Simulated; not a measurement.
Gas-phase electronic energies from the program, PBE0-D4/def2-TZVP geometries. CBS: MP2 limit from def2 TZ/QZ plus the TZ coupled-cluster correction, frozen cores. This one scheme is used for every species. Functionals use def2-TZVPP. B3LYP here is the variant with VWN-RPA as its local correlation; programs differ in this. Elements past krypton have def2 core potentials. For Sn outer-core shells are correlated without core-valence functions, which leaves a few kJ/mol of doubt a bond. One conformer a species, not always the lowest. Close contacts that the SMILES don't draw, and that count in the energies: Sn···O 2.65 Å in `CC(=O)[O][SnH3]`.

`OB[O][SnH3]` + acetic acid → `CC(=O)[O][SnH3]` + `OBO`  (ligand exchange at the Sn–O bond)

```csv
level,ΔE (kJ/mol),difference from CCSD(T)/CBS
PBE-D4,-17.9,-0.5
ωB97X-V,-15.2,2.2
ωB97M-V,-16.1,1.3
B2PLYP,-14.6,2.8
PBE,-16.6,0.8
r2SCAN,-17.0,0.4
PBE0,-15.7,1.7
B3LYP,-12.8,4.6
HF/def2-TZVPP,-8.7,8.7
MP2/def2-TZVPP,-16.2,1.2
SCS-MP2/def2-TZVPP,-13.9,3.5
CCSD/def2-TZVPP,-13.5,3.9
CCSD(T)/def2-TZVPP,-15.7,1.7
HF/def2-QZVPP,-8.8,8.6
MP2/def2-QZVPP,-17.2,0.2
MP2/CBS(def2),-17.9,-0.5
CCSD(T)/CBS,-17.4,0
```

Largest T1 diagnostic among the species: 0.016.

In def2-TZVPP, CCSD(T) changes the Hartree–Fock value by −7.0 kJ/mol (the triples alone add −2.1 kJ/mol) and MP2 changes it by −7.5 kJ/mol.

CCSD(T)/CBS has its own doubt, a few kJ/mol and more with outer-core shells, so smaller differences from it don't rank the levels.

Wall times of runs on species here (6 to 11 atoms): PBE-D4/def2-TZVPP single point (4 runs), 1.1 to 3 s each; wB97X-V/def2-TZVPP single point (4 runs), 2.8 to 8.6 s each; PBE0-D4/def2-TZVP relaxation (4 runs), 19 to 70 s each; PBE0-D4/def2-TZVP vibrational analysis (2 runs), 43 s to 2.5 min each. They ran on 2 to 4 threads of various AMD EPYC and Arm Neoverse processors (where recorded). Some hosts were shared, and the program was a development build.
